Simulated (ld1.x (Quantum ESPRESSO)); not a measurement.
## Cr (Z = 24): excitation energies, all-electron against ultrasoft

chromium, ultrasoft, made with ld1.x (Quantum ESPRESSO) 7.5 (LDA (PZ), scalar-relativistic). Core [Ne], reference 3s2 3p6 3d5 4s0 4p0 (charge +1). Waves: 3s (bound): rcut 1.20, rcutus 1.65 bohr; 4s (bound, empty): rcut 1.20, rcutus 1.65 bohr; 3p (bound): rcut 1.30, rcutus 1.55 bohr; 4p (bound, empty): rcut 1.30, rcutus 1.55 bohr; 3d (bound): rcut 1.20, rcutus 1.60 bohr; 3d channel at -0.2 Ry: rcut 1.20, rcutus 1.60 bohr. Local part: all-electron potential smoothed inside 1.55 bohr (lloc = -1). Core correction: Bessel-smoothed model core, default radius (core density twice the valence density). Augmentation charge: PSQ, radius 1.35 bohr.

Energies are relative to the spin-unpolarised reference configuration 3s2 3p6 3d5 4s0 4p0; without spin polarisation the order of configurations can differ from experiment. Spin-polarised rows fill each open shell by Hund’s rule, majority spin first. The frozen-core shift is the all-electron ΔE with the core orbitals held at their reference shape minus the fully relaxed ΔE.

Its overlap operator is not positive definite in a basis up to 400 Ry (lowest eigenvalue s -0.08), so the file is unfit for use: the generalised eigenproblem breaks down once the basis is large enough, and its test numbers describe a broken file.

```
               valence configuration  charge  ΔE all-electron (eV)  error AE − PS (meV)  frozen-core shift (meV)
                 3s2 3p6 3d5 4s1 4p0       0                -7.140                 +2.5                     -1.0
                 3s2 3p6 3d4 4s0 4p0      +2                16.343                 +9.1                     -1.5
                 3s2 3p6 3d3 4s0 4p0      +3                47.369                 +101                     -3.7
                 3s2 3p6 3d2 4s0 4p0      +4                95.998                 +401                     -5.7
             3s2 3p6 3d5.5 4s0.5 4p0       0                -6.423                 +0.4                     -0.3
                 3s2 3p5 3d5 4s1 4p0      +1                44.329                 +6.0                      +13
                 3s2 3p6 3d4 4s2 4p0       0                -7.198                  +20                     -2.8
3s2 3p6 3d5 4s0 4p0 (spin-polarised)      +1                -4.455                  -96                     +6.5
3s2 3p6 3d5 4s1 4p0 (spin-polarised)       0               -12.057                  -98                     +5.0
```

Levels in the configuration 3s2 3p6 3d3 4s0 4p0:

```
level  all-electron (eV)  pseudo (eV)
   3s           -112.320     -112.163
   3p            -83.700      -83.527
   3d            -39.392      -39.215
```

A variational frozen-core shift is positive and of second order in the change. This column holds negative values, so the frozen-core run of ld1.x carries numerical noise or an error of first order here, and the column gives no more than the rough size of the effect.

The ghost test of this file was not conclusive.

Run time: the run behind this needed 5 s (wall time) on one thread (processor not recorded).
